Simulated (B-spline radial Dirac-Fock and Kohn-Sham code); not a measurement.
# Radiative decay of the 3p3/2 hole in Hs⁵⁺

System: the Hs⁵⁺ ion, configuration 1s2 2s2 2p6 3s2 3p6 3d10 4s2 4p6 4d10 4f14 5s2 5p6 5d10 5f14 6s2 6p6 6d3 (predicted ground configuration).

The computed values come from a radial atomic solver: independent-particle rates on relativistic LDA orbitals of the hole state (multipoles up to L = 3, Coulomb Auger matrix elements, transition energies from Dirac-Fock).

```
      line  multipole  energy (eV)  rate (s⁻¹)  share (%)
     M3-M4         E1        746.0    3.41e+11     0.0611
     M3-M5         E1       1118.6    1.13e+13       2.03
     M3-N1         E1       4067.2    9.33e+13       16.7
     M3-N2         E2       4301.6    3.71e+11     0.0665
     M3-N3         E2       4896.5    3.32e+11     0.0594
     M3-N4         E1       5258.6    3.97e+13       7.11
Mγ (M3-N5)         E1       5358.5    2.83e+14       50.6
     M3-N6         E2       5835.6    1.01e+12      0.181
     M3-N7         E2       5863.7    6.05e+12       1.08
     M3-O1         E1       6037.7    2.57e+13       4.60
     M3-O2         E2       6140.7    9.15e+10     0.0164
     M3-O3         E2       6302.8    1.06e+11     0.0190
     M3-O4         E1       6454.1    1.04e+13       1.86
     M3-O5         E1       6477.9    7.64e+13       13.7
     M3-P1         E1       6591.8    5.88e+12       1.05
     M3-O6         E2       6655.5    1.17e+11     0.0209
     M3-O7         E2       6659.9    7.16e+11      0.128
     M3-P4         E1       6703.5    4.35e+11     0.0780
     M3-P5         E1       6706.0    3.21e+12      0.574
```

The listed lines hold 100.0 % of the radiative rate. The radiative width is 0.367 eV in the length form and 0.367 eV in the velocity form; the two differ because the transition energies are not eigenvalue differences of the potential that gave the orbitals.
